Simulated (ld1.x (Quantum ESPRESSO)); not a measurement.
# Logarithmic derivatives: Tb (Z = 65), ultrasoft

ld1.x (Quantum ESPRESSO) 7.5 input, shortened:

```
&input
   title='Tb', zed=65., rel=1, dft='WC', iswitch=3,
   config='[Xe] 4f9 5d0 6s2 6p0'
 /
 &inputp
   pseudotype=3, tm=.true., lloc=-1, rcloc=1.70,
   nlcc=.true., new_core_ps=.true.,
   which_augfun='PSQ', rmatch_augfun_nc=.true.
 /
8
5S  1  0   2.00   0.00  2.45  2.85  0.0
6S  2  0   2.00   0.00  2.45  2.85  0.0
5P  2  1   6.00   0.00  2.15  2.35  0.0
6P  3  1   0.00   0.00  2.15  2.35  0.0
5D  3  2   0.00   0.00  3.50  3.95  0.0
5D  3  2   0.00   3.40  3.50  3.95  0.0
4F  4  3   9.00   0.00  1.20  1.25  0.0
4F  4  3   0.00   1.10  1.20  1.25  0.0
 &test
   configts(1)='4f9 5s2 5p6 5d0 6s2 6p0'
 /
```

The phase is arctan(r·u′/u) with u = r·R(r), unwrapped; energies in Ry, scanned from -5 to 5 Ry. A pole is an energy at which the radial function vanishes at the test radius. The pseudo phase is shifted by a multiple of π to meet the all-electron one at the reference energy, and phase errors are pseudo minus all-electron; the curves can meet again beyond the range given. Levels narrower than the energy grid can be missing from the lists of poles.

```json
{"channel": "s", "radius (bohr)": "4.29", "reference energy (Ry)": "-0.27", "poles, all-electron": "0.30, 3.43", "poles, pseudo": "0.29, 2.86", "unbroken range about the reference energy with phases within 0.05 rad": "below 1.0", "phase error 1 Ry above the reference energy (rad)": "-0.019"}
{"channel": "d", "radius (bohr)": "4.29", "reference energy (Ry)": "-0.10", "poles, all-electron": "0.10, 2.23", "poles, pseudo": "0.11, 2.24", "unbroken range about the reference energy with phases within 0.05 rad": "below 0.7", "phase error 1 Ry above the reference energy (rad)": "+0.170"}
{"channel": "f", "radius (bohr)": "4.29", "reference energy (Ry)": "-0.22", "poles, all-electron": "1.66, 4.26", "poles, pseudo": "1.66, 4.26", "unbroken range about the reference energy with phases within 0.05 rad": "the whole range", "phase error 1 Ry above the reference energy (rad)": "+0.000"}
```

The ghost test of this file was not conclusive. Its overlap operator is not positive definite in a basis up to 400 Ry (lowest eigenvalue s -0.07, p -0.05), so the file is unfit for use: the generalised eigenproblem breaks down once the basis is large enough, and its test numbers describe a broken file.

Phases in the s channel:

```tsv
E (Ry)	all-electron	pseudo
-5.00	1.462	1.462
-4.48	1.455	1.455
-3.96	1.446	1.446
-3.44	1.438	1.438
-2.92	1.423	1.423
-2.40	1.404	1.403
-1.88	1.375	1.374
-1.36	1.322	1.321
-0.84	1.180	1.178
-0.32	-0.342	-0.343
0.20	-1.525	-1.529
0.72	-1.701	-1.719
1.24	-1.938	-2.112
1.76	-3.701	-4.311
2.28	-4.506	-4.614
2.80	-4.639	-4.704
3.32	-4.702	-4.767
3.84	-4.750	-4.843
4.36	-4.803	-5.030
4.88	-4.897	-6.732
```

The calculation behind this took 2.3 s (wall time) on one thread (processor not recorded).
